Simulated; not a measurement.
Question: Mc, 115 electrons, occupied as [Rn] 5f14 6d9 7s2 7p3 6f1 (a chosen configuration; the ground configuration is not known). All-electron calculation, Dirac Kohn-Sham, PBE, spin-unpolarised, spherical densities, point nucleus; open shells are shared between the two j in proportion to 2j + 1. Program: a radial shooting solver on a logarithmic mesh with Libxc functionals.

Spin-orbit splittings of the eigenvalues, e(l+1/2) - e(l-1/2), with zeta = 2 splitting/(2l+1) and mean radii in bohr:

| shell | occ. | splitting (eV) | zeta (eV) | <r> j=l-1/2 | <r> j=l+1/2 |
|---|---|---|---|---|---|
| 2p | 6 | 12760 | 8506 | 0.02917 | 0.04326 |
| 3p | 6 | 3104 | 2069 | 0.09337 | 0.1185 |
| 3d | 10 | ? | ? | 0.1008 | 0.1075 |
| 4p | 6 | 892.5 | 595.0 | 0.2129 | 0.2584 |
| 4d | 10 | 138.0 | 55.20 | 0.2495 | 0.2612 |
| 4f | 14 | 40.96 | 11.70 | 0.2401 | 0.2456 |
| 5p | 6 | 260.4 | 173.6 | 0.4347 | 0.5225 |
| 5d | 10 | 35.71 | 14.28 | 0.5490 | 0.5741 |
| 5f | 14 | 7.929 | 2.265 | 0.6501 | 0.6653 |
| 6p | 6 | 58.42 | 38.94 | 0.9119 | 1.132 |
| 6d | 9 | 5.146 | 2.059 | 1.394 | 1.485 |
| 6f | 1 | 0.0001600 | 0.00004571 | 16.79 | 16.80 |
| 7p | 3 | 6.882 | 4.588 | 2.323 | 3.095 |

Estimate the 3d splitting.

Answer: 505.3 eV (zeta = 202.1 eV).

The calculation behind this took 0.32 s (wall time) on one thread (processor not recorded).
